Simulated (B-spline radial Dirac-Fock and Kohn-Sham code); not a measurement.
**Es⁷¹⁺: scattering cross sections and density moments**

System: Es⁷¹⁺ in the configuration 1s2 2s2 2p6 3s2 3p6 3d10.

The computed values come from a B-spline atomic structure program: configuration-average Dirac-Fock orbitals.

| Quantity | Value |
| --- | --- |
| Sum of ⟨r⟩ | 2.681 bohr |
| Sum of ⟨r²⟩ | 0.3571 bohr² |
| Sum of ⟨1/r⟩ | 717.84 per bohr |
| Langevin diamagnetic susceptibility | -0.283 × 10⁻⁶ cm³/mol |
| Lamb shielding (α²/3)Σ⟨1/r⟩ | 12740 ppm |

Coherent scattering is the Thomson cross section weighted by f₀², without anomalous dispersion; incoherent scattering is Klein-Nishina weighted by S. The Lamb formula is the non-relativistic shielding expression. Electron correlation is left out. A dash stands where the photon energy is too low for the impulse approximation behind that column.

```tsv
hν (keV)	coherent (b)	incoherent (b)	incoherent per electron (b)
2	520.3	–	–
5	513.7	–	–
10	491.2	–	–
17.4793	437.4	–	–
50	194.2	–	–
100	75.05	7.703	0.275
200	24.80	8.645	0.309
1000	1.358	5.677	0.203
```

Incoherent scattering overtakes coherent scattering between 200 and 1000 keV.
